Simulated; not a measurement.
Pu III, 92 electrons, occupied as [Rn] 5f6.

Calculated with a radial shooting solver on a logarithmic mesh with Libxc functionals: non-relativistic Kohn-Sham, TPSS, spin-polarised, spherical densities, point nucleus; open shells are filled with parallel spins first (spin-orbit coupling, left out, can overturn this in heavy ions); meta-GGA in the generalised Kohn-Sham scheme; relativity is left out, which matters for an element this heavy.

Energy parts (eV):
total: -735032.97
kinetic: 734888.85
electron-nucleus: -1742875.97
Hartree: 285209.19
exchange-correlation: -12255.05

Orbitals (lengths in bohr, moments of r in powers of bohr; <r^-3> diverges for s and p1/2):
| orbital | occ. | eigenvalue (eV) | <r^-3> | <1/r> |
|---|---|---|---|---|
| 1s down | 1 | -105109.3 | - | 93.46 |
| 1s up | 1 | -105109.3 | - | 93.46 |
| 2s up | 1 | -18311.91 | - | 22.18 |
| 2s down | 1 | -18311.89 | - | 22.18 |
| 2p up | 3 | -17725.42 | 30080 | 22.22 |
| 2p down | 3 | -17725.41 | 30080 | 22.22 |
| 3s up | 1 | -4652.777 | - | 8.752 |
| 3s down | 1 | -4651.950 | - | 8.752 |
| 3p up | 3 | -4365.371 | 6839 | 8.714 |
| 3p down | 3 | -4364.619 | 6840 | 8.715 |
| 3d up | 5 | -3830.353 | 1247 | 8.666 |
| 3d down | 5 | -3829.805 | 1248 | 8.667 |
| 4s up | 1 | -1193.365 | - | 3.981 |
| 4s down | 1 | -1193.163 | - | 3.980 |
| 4p up | 3 | -1059.581 | 1782 | 3.904 |
| 4p down | 3 | -1059.333 | 1782 | 3.903 |
| 4d up | 5 | -810.6238 | 299.3 | 3.755 |
| 4d down | 5 | -810.2513 | 299.1 | 3.755 |
| 4f up | 7 | -465.6683 | 77.87 | 3.526 |
| 4f down | 7 | -464.9756 | 77.86 | 3.526 |
| 5s up | 1 | -268.1847 | - | 1.849 |
| 5s down | 1 | -265.3492 | - | 1.856 |
| 5p up | 3 | -215.9812 | 425.3 | 1.760 |
| 5p down | 3 | -212.8638 | 430.0 | 1.768 |
| 5d up | 5 | -124.6264 | 59.67 | 1.560 |
| 5d down | 5 | -120.9592 | 60.50 | 1.568 |
| 6s up | 1 | -48.4274 | - | 0.7815 |
| 6s down | 1 | -45.8359 | - | 0.7637 |
| 6p up | 3 | -34.0343 | 65.68 | 0.6916 |
| 6p down | 3 | -31.9654 | 60.42 | 0.6717 |
| 5f up | 6 | -21.6965 | 7.854 | 1.075 |
| 5f down | 0 | -17.9050 | 7.592 | 1.052 |
| 6d up | 0 | -14.0358 | 4.987 | 0.4788 |
| 6d down | 0 | -13.0749 | 4.301 | 0.4557 |
| 7s up | 0 | -12.1668 | - | 0.3128 |
| 7s down | 0 | -11.7421 | - | 0.3056 |

The highest occupied level is 5f up at -21.697 eV. The density falls to 0.001 e/bohr^3 at r = 3.73 bohr. Virial ratio -V/T = 2.00020. For comparison, the ionisation energy in NIST's Atomic Spectra Database is 21.1 eV (semi-empirical). In exact Kohn-Sham theory the highest level is minus the ionisation energy, but local and semilocal functionals leave it too shallow, through self-interaction and a potential that decays too fast; potentials with the right tail come closer.

The calculation behind this took 0.3 s of wall time on one thread (processor not recorded).
